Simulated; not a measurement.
Start from `C[SiH2][GeH2][F]` and change one atom or group to get `C[SiH2][GeH2][CH3]`.

PBE0-D4/def2-TZVP geometries, multiplicity 1. Each molecule was computed in one conformer, which needn't be the lowest.

Scalar relativity is left out up to krypton.

| property | `C[SiH2][GeH2][F]` |
| --- | --- |
| HOMO energy (B3LYP/def2-TZVPP) / eV | -7.92 |
| size of the dipole moment (PBE/def2-TZVPP) / D | 2.14 |
| size of the dipole moment (ωB97M-V/def2-TZVPP) / D | 2.29 |
| LUMO energy (ωB97M-V/def2-TZVPP) / eV | 1.26 |
| size of the dipole moment (B3LYP/def2-TZVPP) / D | 2.29 |
| HOMO energy (PBE/def2-TZVPP) / eV | -6.90 |

(1) Give the same properties after the change, and the shifts. (An estimate is asked.)

## Answers

(1) Computed: 
```tsv
property	`C[SiH2][GeH2][CH3]`	shift
HOMO energy (B3LYP/def2-TZVPP) / eV	-7.46	0.46
size of the dipole moment (PBE/def2-TZVPP) / D	1.19	-0.95
size of the dipole moment (ωB97M-V/def2-TZVPP) / D	1.11	-1.18
LUMO energy (ωB97M-V/def2-TZVPP) / eV	1.84	0.58
size of the dipole moment (B3LYP/def2-TZVPP) / D	1.13	-1.16
HOMO energy (PBE/def2-TZVPP) / eV	-6.56	0.34
```

With PBE0 the HOMO rises by 0.46 eV and the LUMO rises by 0.81 eV, so the gap widens by about 0.35 eV. PBE moves the HOMO by 0.34 eV and ωB97M-V by 0.48 eV. Dipoles are sizes alone; their direction can turn.

B3LYP here is the variant with VWN-RPA as its local correlation; programs differ in this.

Positive LUMOs are unbound, so they and the gaps depend on the basis.

Wall times of runs on species here (11 to 14 atoms): PBE0-D4/def2-TZVPP single point (2 runs), 2.4 to 2.8 s each on 2 to 4 threads, plus one NVIDIA H100 GPU for one of the runs; PBE0-D4/def2-TZVP vibrational analysis, 2.4 min on 4 threads. They ran on AMD EPYC 7R13 or Arm Neoverse V2 (where recorded). Some hosts and some GPUs were shared with other jobs. The program was a development build.
